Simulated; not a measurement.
The numbers below are computed, except where a source is named.
These are the eigenvalues of the occupied orbitals of an atom or ion with whole-number occupations (hartree). Level of theory: Dirac Kohn-Sham, BLYP, spin-unpolarised, spherical densities, finite nucleus; Fermi nuclear charge, rms radius of each element as measured or else 0.836 A^(1/3) + 0.57 fm (a radial shooting solver on a logarithmic mesh with Libxc functionals).

| orbital | eigenvalue |
|---|---|
| 1s1/2 | -4449.117 |
| 2s1/2 | -1060.526 |
| 2p1/2 | -1038.428 |
| 2p3/2 | -900.6107 |

Which element is it, and in what charge state? The configuration may be excited. Open shells, if any, fill j = l - 1/2 first.

Answer. Z = 91, protactinium, charge +81: Pa81+ in [Ne]. The list shows which subshells hold electrons but not how many an open one holds; the 1s level, -4449.1 hartree, gives Z - s = 94.3 by -(Z - s)^2/2, which with screening and relativity narrows Z to a few neighbours, and the depths of the outer levels then fix element, charge and occupations together.

Run time: the calculation behind this needed 0.05 s (wall time) on one thread (processor not recorded).
